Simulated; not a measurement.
Program: an electronic-structure code.

The input (input.yaml):

```yaml
crystal:
  lattice:
    - [11.518769, 0.0, 0.0]
    - [3.83959, 6.650365, 0.0]
    - [0.0, 0.0, 17.868765]
  atoms:
    - { symbol: H, position: [0.1111111, 0.1666667, 0.0559636] }
    - { symbol: H, position: [0.4444444, 0.1666667, 0.0559636] }
    - { symbol: H, position: [0.7777778, 0.1666667, 0.0559636] }
    - { symbol: H, position: [0.1111111, 0.6666667, 0.0559636] }
    - { symbol: H, position: [0.4444444, 0.6666667, 0.0559636] }
    - { symbol: H, position: [0.7777778, 0.6666667, 0.0559636] }
    - { symbol: Si, position: [0.1111111, 0.1666667, 0.1399089] }
    - { symbol: Si, position: [0.4444444, 0.1666667, 0.1399089] }
    - { symbol: Si, position: [0.7777778, 0.1666667, 0.1399089] }
    - { symbol: Si, position: [0.1111111, 0.6666667, 0.1399089] }
    - { symbol: Si, position: [0.4444444, 0.6666667, 0.1399089] }
    - { symbol: Si, position: [0.7777778, 0.6666667, 0.1399089] }
    - { symbol: Si, position: [-0.11194714, 0.33434757, 0.18119623] }
    - { symbol: Si, position: [0.22222894, 0.33343413, 0.1838507] }
    - { symbol: Si, position: [0.55584352, 0.33092781, 0.18590567] }
    - { symbol: Si, position: [-0.11080493, 0.83442299, 0.18100438] }
    - { symbol: Si, position: [0.2211084, 0.83368227, 0.18013613] }
    - { symbol: Si, position: [0.55516476, 0.83454319, 0.18595679] }
    - { symbol: Si, position: [-0.11539216, 0.33965849, 0.31289303] }
    - { symbol: Si, position: [0.22082228, 0.33294043, 0.31616007] }
    - { symbol: Si, position: [0.55657942, 0.32399516, 0.31996987] }
    - { symbol: Si, position: [-0.13421996, 0.84078961, 0.31171513] }
    - { symbol: Si, position: [0.22332399, 0.8274, 0.31140139] }
    - { symbol: Si, position: [0.5513496, 0.83175911, 0.32001096] }
    - { symbol: Si, position: [-0.00814058, -0.00691723, 0.3230522] }
    - { symbol: Si, position: [0.32529074, 0.00017757, 0.36003746] }
    - { symbol: Si, position: [0.63601787, 0.01369018, 0.38397006] }
    - { symbol: Si, position: [-0.00353566, 0.5064069, 0.35547845] }
    - { symbol: Si, position: [0.33007666, 0.50175138, 0.35944654] }
    - { symbol: Si, position: [0.66469806, 0.49561796, 0.36051182] }
    - { symbol: H, position: [0.31384203, -0.01194183, 0.44295604] }
    - { symbol: H, position: [0.74600541, -0.09632352, 0.43971596] }
    - { symbol: H, position: [-0.0075336, 0.50635747, 0.43957042] }
    - { symbol: H, position: [0.31460331, 0.53771019, 0.44194444] }
    - { symbol: H, position: [0.6736946, 0.49026976, 0.44437394] }
    - { symbol: Cl, position: [0.49140498, 0.13500018, 0.47895478] }
basis:
  ecutwfc: 420.0
kpoints:
  mp_grid: { grid: [1, 2, 1] }
hamiltonian:
  xc: pbe
  pseudopotentials: { kind: paw, paw: { folder: soft_1 } }
scf:
  occupations: { method: fermi_dirac, width: 0.05 }
  lower_state_search: "off"
  max_iter: 87
neb:
  images: 5
  f_tol: 0.05
  initial_path: linear
  max_iterations: 8
  constraints: [{ sites: [0, 1, 2, 3, 4, 5, 6, 7, 8, 9, 10, 11] }]
  final_atoms:
    - { symbol: H, position_ang: [0.1111111, 0.1666667, 0.0559636] }
    - { symbol: H, position_ang: [0.4444444, 0.1666667, 0.0559636] }
    - { symbol: H, position_ang: [0.7777778, 0.1666667, 0.0559636] }
    - { symbol: H, position_ang: [0.1111111, 0.6666667, 0.0559636] }
    - { symbol: H, position_ang: [0.4444444, 0.6666667, 0.0559636] }
    - { symbol: H, position_ang: [0.7777778, 0.6666667, 0.0559636] }
    - { symbol: Si, position_ang: [0.1111111, 0.1666667, 0.1399089] }
    - { symbol: Si, position_ang: [0.4444444, 0.1666667, 0.1399089] }
    - { symbol: Si, position_ang: [0.7777778, 0.1666667, 0.1399089] }
    - { symbol: Si, position_ang: [0.1111111, 0.6666667, 0.1399089] }
    - { symbol: Si, position_ang: [0.4444444, 0.6666667, 0.1399089] }
    - { symbol: Si, position_ang: [0.7777778, 0.6666667, 0.1399089] }
    - { symbol: Si, position_ang: [-0.11150189, 0.33454322, 0.18595679] }
    - { symbol: Si, position_ang: [0.22252842, 0.33442302, 0.18100438] }
    - { symbol: Si, position_ang: [0.55444175, 0.3336823, 0.18013613] }
    - { symbol: Si, position_ang: [-0.11082313, 0.83092784, 0.18590567] }
    - { symbol: Si, position_ang: [0.22138621, 0.8343476, 0.18119623] }
    - { symbol: Si, position_ang: [0.55556229, 0.83343416, 0.1838507] }
    - { symbol: Si, position_ang: [-0.11531705, 0.33175914, 0.32001096] }
    - { symbol: Si, position_ang: [0.19911339, 0.34078964, 0.31171513] }
    - { symbol: Si, position_ang: [0.55665734, 0.32740003, 0.31140139] }
    - { symbol: Si, position_ang: [-0.11008723, 0.82399519, 0.31996987] }
    - { symbol: Si, position_ang: [0.21794119, 0.83965852, 0.31289303] }
    - { symbol: Si, position_ang: [0.55415563, 0.83294046, 0.31616007] }
    - { symbol: Si, position_ang: [-0.00196859, -0.00438201, 0.36051182] }
    - { symbol: Si, position_ang: [0.32979769, 0.00640693, 0.35547845] }
    - { symbol: Si, position_ang: [0.66341001, 0.00175141, 0.35944654] }
    - { symbol: Si, position_ang: [-0.03064878, 0.51369021, 0.38397006] }
    - { symbol: Si, position_ang: [0.32519277, 0.4930828, 0.3230522] }
    - { symbol: Si, position_ang: [0.65862409, 0.5001776, 0.36003746] }
    - { symbol: H, position_ang: [0.32579975, 0.0063575, 0.43957042] }
    - { symbol: H, position_ang: [0.64793666, 0.03771022, 0.44194444] }
    - { symbol: H, position_ang: [0.07933876, 0.40367651, 0.43971596] }
    - { symbol: H, position_ang: [0.07933876, 0.40367651, 0.43971596] }
    - { symbol: H, position_ang: [0.64717538, 0.4880582, 0.44295604] }
    - { symbol: Cl, position_ang: [0.82473833, -0.36499979, 0.47895478] }
  order_check: true
```

Launched with:

```bash
$ dft run input.yaml --threads 2 --pin off --max-ram 5120MiB --backend cpu --events-out ev --progress --plain --runs-dir out
```

Problem. What happens when this is run?

Solution. The program refused the input.

```
Error: 36 input errors — fix all and re-run
  1. invalid value for `neb.final_atoms`: atom 0 takes position alone, and under basis.gaussian position_ang alone
  2. invalid value for `neb.final_atoms`: atom 1 takes position alone, and under basis.gaussian position_ang alone
  3. invalid value for `neb.final_atoms`: atom 2 takes position alone, and under basis.gaussian position_ang alone
  4. invalid value for `neb.final_atoms`: atom 3 takes position alone, and under basis.gaussian position_ang alone
  5. invalid value for `neb.final_atoms`: atom 4 takes position alone, and under basis.gaussian position_ang alone
  6. invalid value for `neb.final_atoms`: atom 5 takes position alone, and under basis.gaussian position_ang alone
  7. invalid value for `neb.final_atoms`: atom 6 takes position alone, and under basis.gaussian position_ang alone
[...]
 34. invalid value for `neb.final_atoms`: atom 33 takes position alone, and under basis.gaussian position_ang alone
 35. invalid value for `neb.final_atoms`: atom 34 takes position alone, and under basis.gaussian position_ang alone
 36. invalid value for `neb.final_atoms`: atom 35 takes position alone, and under basis.gaussian position_ang alone
```

The PBE path search behind this (36 atoms in its input) lasted 0.06 s of wall time on 2 threads of AMD EPYC (Zen 3). The host was shared with other jobs. The program was a development build.
